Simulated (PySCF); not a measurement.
**SMILES C=C[C@H]1CO[C@@H]1C#N, C6H7NO**

Cartesian coordinates in Å; atom numbers follow the order of the lines, from 1:
```xyz
15

C    -2.1140   -1.2097   -0.0492
C    -1.1278   -0.5511    0.5314
C    -0.0967    0.2219   -0.2100
C     0.2731    1.6080    0.3483
O     1.6187    1.2052    0.6062
C     1.3789   -0.1236    0.1336
C     2.1840   -0.4944   -1.0067
N     2.7862   -0.7789   -1.9356
H    -2.2348   -1.2225   -1.1197
H    -2.8412   -1.7610    0.5208
H    -1.0219   -0.5519    1.6087
H    -0.2963    0.2173   -1.2823
H     0.2250    2.4325   -0.3670
H    -0.2447    1.8866    1.2704
H     1.5070   -0.8704    0.9292
```

Computed, not measured: TDDFT B3LYP/def2-SVPD circular dichroism and optical rotation, one conformer, gas phase (PySCF 2.14.0). Geometry: GFN2-xTB.

The molecule is flexible and this is one conformer; a measurement averages over conformers.

Q: Assign R or S to each stereocentre.

A: C3 S, C6 S.

Q: List the lowest 8 singlet excitations with oscillator and rotatory strengths.

A: Rotatory strengths R in 10⁻⁴⁰ esu² cm², velocity form and length form (origin at the centre of mass); f in length form.
| state | E (eV) | λ (nm) | f | R (velocity) | R (length) | main |
| --- | --- | --- | --- | --- | --- | --- |
| 1 | 6.16 | 201 | 0.011 | -12.4 | -13.2 | HOMO−1→LUMO 0.46, HOMO→LUMO 0.25 |
| 2 | 6.44 | 192 | 0.014 | -16.9 | -17.7 | HOMO→LUMO+1 0.48, HOMO−1→LUMO 0.30 |
| 3 | 6.49 | 191 | 0.011 | -6.9 | -6.9 | HOMO−1→LUMO+1 0.68, HOMO→LUMO 0.18 |
| 4 | 7.10 | 175 | 0.248 | -3.5 | -5.5 | HOMO→LUMO+2 0.33, HOMO→LUMO 0.21 |
| 5 | 7.19 | 172 | 0.067 | +1.5 | +3.3 | HOMO→LUMO+2 0.43, HOMO−1→LUMO+2 0.18 |
| 6 | 7.25 | 171 | 0.006 | -20.5 | -19.2 | HOMO−1→LUMO+2 0.31, HOMO−2→LUMO 0.23 |
| 7 | 7.31 | 170 | 0.100 | +27.0 | +30.7 | HOMO−1→LUMO+2 0.43, HOMO→LUMO+2 0.17 |
| 8 | 7.42 | 167 | 0.005 | +12.9 | +12.7 | HOMO−2→LUMO 0.57, HOMO−3→LUMO 0.26 |

Among the states computed, the strongest CD band (largest |R|) is state 7. The largest dissymmetry factor in size, g = 4R/(D+G), with D and G the electric and magnetic dipole strengths, is -0.032 for state 6 (velocity form, f = 0.007), among bands with |R| over 0.5. The mirror image has the same energies and oscillator strengths and all R with the opposite sign.

The PySCF run behind this (15 atoms in its input) took 58 s of wall time on one thread of Arm Neoverse V2, with a peak memory of 0.88 GiB. The host was shared with other jobs.
